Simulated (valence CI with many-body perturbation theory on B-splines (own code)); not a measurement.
E1 line list for Cf XXXV

Computed by relativistic CI+MBPT: four valence electrons over a frozen Dirac-Fock core [Kr] 4d10 4f14, a basis of 11 s, 11 p, 10 d, 8 f, 5 g, 2 h functions for each j, with the one-electron correlation potential Σ1, the two-electron term Σ2, the three-electron term Σ3, Breit, model QED; selected CI, second order for the rest, scaled by the run's own slope (own B-spline code, finite nucleus).

The last digits are not significant, and no measured levels were compared; by estimate large intervals hold to a few tenths of a per cent, small ones and those within an open d or f shell to about a per cent. The list stops below the first excitations out of the core.

Lines 1 to 8 of 8 in falling wavelength, among levels below 1826700 cm⁻¹, chosen from the strongest by gf and those to the six lowest levels. Wavelengths and rates use the calculated energies. Electric multipoles are in the length gauge, E1 and E2 with the static RPA response of the core. Weak lines are less certain than strong ones. Lines between different terms over intervals too small for the method are left out, as are lines whose strength nearly cancels. The highest levels of a list are the least certain.

Levels are named by their leading jj configuration (3d3/2^4 stands for four electrons in 3d with j = 3/2), which in mixed levels can hold well under half, so a name can repeat and another be missing.

| λ vac (nm) | Upper | Lower | A (s⁻¹) | log gf | Branch % |
| --- | --- | --- | --- | --- | --- |
| 59.32 | (5s^2 5p3/2^2) J=2 | (5s 5p1/2^2 5p3/2) J=1 | 2.01e+06 | -3.28 | 9.9 |
| 45.53 | (5s^2 5p3/2^2) J=0 | (5s 5p1/2^2 5p3/2) J=1 | 6.12e+06 | -3.72 | 27.2 |
| 40.63 | (5s^2 5p3/2^2) J=2 | (5s 5p1/2^2 5p3/2) J=2 | 4.26e+06 | -3.28 | 21.0 |
| 16.23 | (5s 5p1/2^2 5p3/2) J=2 | (5s^2 5p1/2 5p3/2) J=2 | 1.22e+10 | -0.62 | 47.0 |
| 15.64 | (5s 5p1/2^2 5p3/2) J=2 | (5s^2 5p1/2 5p3/2) J=1 | 1.37e+10 | -0.60 | 53.0 |
| 14.42 | (5s 5p1/2^2 5p3/2) J=1 | (5s^2 5p1/2 5p3/2) J=2 | 3.81e+10 | -0.45 | 6.1 |
| 13.95 | (5s 5p1/2^2 5p3/2) J=1 | (5s^2 5p1/2 5p3/2) J=1 | 1.02e+10 | -1.05 | 1.6 |
| 6.408 | (5s 5p1/2^2 5p3/2) J=1 | (5s^2 5p1/2^2) J=0 | 5.74e+11 | 0.03 | 92.2 |

(1) How does gf follow from A for the line at 40.63 nm?

## Answers

(1) gf = 1.4992 × (2J+1)_upper × A / σ², with σ = 246122 cm⁻¹ and 2J+1 = 5: gf = 0.000527.

Time and hardware: the run behind this took 75 s on one thread of Arm Neoverse V2. The host was shared with other jobs.
